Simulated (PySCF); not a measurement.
**The 23-electron isoelectronic series, non-relativistic**

Calculated with PySCF 2.14 from differences of total energies of unrestricted determinants, without spin-orbit coupling. Each ion has its own even-tempered basis scaled to its charge (16s10p7d4f3g for the first); frozen: [Ne]. Ionisation energies in eV.

| ion | configuration | UHF | LDA | PBE | PBE0 | r2SCAN | MP2 (outer shells) | NIST (with spin-orbit, Breit and QED) |
| --- | --- | --- | --- | --- | --- | --- | --- | --- |
| Pu⁷¹⁺ | [Ar] 3d5 (6S) | 8764.9 | 8758.1 | 8757.8 | 8760.1 | 8761.1 | 8764.3 | 8710 ± 60 (t) |
| Cm⁷³⁺ | [Ar] 3d5 (6S) | 9233.2 | 9226.2 | 9225.9 | 9228.2 | 9229.3 | 9232.6 | 9180 ± 90 (t) |
| Cf⁷⁵⁺ | [Ar] 3d5 (6S) | 9713.8 | 9706.6 | 9706.3 | 9708.7 | 9709.7 | 9713.2 | 9660 ± 100 (t) |
| Fm⁷⁷⁺ | [Ar] 3d5 (6S) | 10206.7 | 10199.1 | 10198.8 | 10201.3 | 10202.4 | 10205.9 | 10160 ± 120 (t) |
| No⁷⁹⁺ | [Ar] 3d5 (6S) | 10711.4 | 10703.7 | 10703.4 | 10705.9 | 10707.0 | 10710.7 | 10660 ± 140 (t) |
| Rf⁸¹⁺ | [Ar] 3d5 (6S) | 11228.3 | 11220.2 | 11220.0 | 11222.6 | 11223.7 | 11227.5 | 11180 ± 160 (t) |
| Sg⁸³⁺ | [Ar] 3d5 (6S) | 11757.2 | 11748.9 | 11748.7 | 11751.3 | 11752.5 | 11756.4 | 11710 ± 190 (t) |
| Hs⁸⁵⁺ | [Ar] 3d5 (6S) | 12298.2 | 12289.7 | 12289.5 | 12292.2 | 12293.4 | 12297.3 | 12250 ± 220 (t) |
| Ds⁸⁷⁺ | [Ar] 3d5 (6S) | 12851.5 | 12842.7 | 12842.5 | 12845.3 | 12846.5 | 12850.6 | 12810 ± 250 (t) |

Each ion has its own basis, so a series isn't perfectly smooth.

NIST values marked (s) are semi-empirical, (t) theoretical. Open shells are high-spin determinants of the terms that Hund's rules give; for the heavier ions, far from LS coupling, these are not the ground levels.

All relativistic terms are absent from the calculated values; where these lie close to NIST, scalar and spin-orbit shifts of opposite sign can cancel.
